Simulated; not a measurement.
Results of a calculation; reference values are marked as such.
Q: The mean radii <r> (bohr) of the occupied orbitals of an atom or ion are listed with their occupations. Level of theory: scalar-relativistic Kohn-Sham, PBE, spin-unpolarised, spherical densities, point nucleus (a radial shooting solver on a logarithmic mesh with Libxc functionals).

orbital  occ.      <r>
1s          2  0.01157
2s          2  0.04856
2p          6  0.04692
3s          2   0.1258
3p          6   0.1329
3d         10   0.1216
4s          2   0.2697
4p          6   0.2959
4d         10   0.3056
4f         14   0.2944
5s          2   0.5438
5p          6   0.6189
5d         10   0.7084
6s          2    1.159
6p          6    1.448
5f         10   0.9406
7s          2    3.169
6d          4    2.407

Name the element and its charge.

A: Z = 102, nobelium, charge 0: No in [Rn] 5f10 6d4 7s2. The 1s radius gives Z: for a bare nucleus <r> = (2 gamma + 1)/(2Z) with gamma = sqrt(1 - (Z/c)^2), 0.01145 bohr for Z = 102, and screening makes it slightly larger (0.01157 here). The occupations add up to 102, and the charge is Z minus that.

Time and hardware: the calculation behind this took 0.28 s on one thread of Arm Neoverse N1. The host was shared with other jobs.
